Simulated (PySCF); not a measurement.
The same groups moved round the core (silole methyl). Gas-phase values, no solvent. Strings in code marks are SMILES.

Level of theory: ωB97X-D3(BJ)/def2-TZVP // PBE0-D3(BJ)/def2-TZVP (PySCF). Excitations are Tamm–Dancoff values on a coarser integration grid. The basis has no diffuse functions, so Rydberg states are missing or too high.

| species | S1 oscillator strength | brightest of the four lowest singlets (TDA) (eV) | HOMO (eV) | LUMO (eV) | T1 excitation (TDA) (eV) |
|---|---|---|---|---|---|
| `CC1=CC=C[SiH2]1` | … | 4.72 | -8.78 | … | 2.81 |
| `CC1=C[SiH2]C=C1` | … | 7.05 | -8.95 | 0.78 | 2.95 |
| `C1=C[SiH](C=C1)C` | 0.084 | 7.06 | -8.97 | 0.70 | 2.86 |

**Question.** Complete the blanks.

**Answer.** 
- `CC1=CC=C[SiH2]1`, S1 oscillator strength: 0.118
- `CC1=CC=C[SiH2]1`, LUMO (eV): 0.74
- `CC1=C[SiH2]C=C1`, S1 oscillator strength: 0.074
